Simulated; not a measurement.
Reaction (redistribution): `N[Si]([SiH3])(Cl)O[SiH3]` + `C[NH][GeH2][CH3]` → `C[NH][GeH2][SiH3]` + `CO[Si](N)([SiH3])Cl`

Computed with an electronic-structure code on PBE0-D4/def2-TZVP structures; ΔE is electronic, products minus reactants. CCSD(T)/CBS is the MP2 limit (def2-TZVPP, def2-QZVPP) plus CCSD(T) − MP2 in def2-TZVPP, frozen cores. DFT in def2-TZVPP. For Ge outer-core shells are correlated without core-valence functions, which leaves a few kJ/mol of doubt a bond. Scalar relativity is left out up to krypton. Each species was taken in one conformer, which may not be the lowest.

```
             level  ΔE (kJ/mol)  difference from CCSD(T)/CBS
            PBE-D4        145.4                        -30.4
         r2SCAN-D4        165.4                        -10.4
           PBE0-D4        156.0                        -19.8
           ωB97X-V        166.4                         -9.4
              PBE0        155.3                        -20.5
SCS-MP2/def2-TZVPP        184.5                          8.7
   CCSD/def2-TZVPP        176.9                          1.1
    MP2/def2-QZVPP        188.2                         12.4
      HF/CBS(def2)        189.2                         13.4
     MP2/CBS(def2)        188.1                         12.3
       CCSD(T)/CBS        175.8                            0
```

Largest T1 diagnostic among the species: 0.012.

From PBE to PBE0 (25 % exact exchange), in def2-TZVPP and without D4, ΔE moves by +10.6 kJ/mol.

CCSD(T)/CBS has its own doubt, a few kJ/mol and more with outer-core shells, so smaller differences from it don't rank the levels.

Wall-clock times of runs on species here (13 to 14 atoms): PBE-D4/def2-TZVPP single point (4 runs), 1.1 to 2.9 s each on 2 to 4 threads, plus one NVIDIA H100 GPU for 2 of the runs; PBE0-D4/def2-TZVP vibrational analysis, 3.3 min on 4 threads. They ran on various AMD EPYC and Arm Neoverse processors. The hosts and some GPUs were shared with other jobs. The program was a development build.
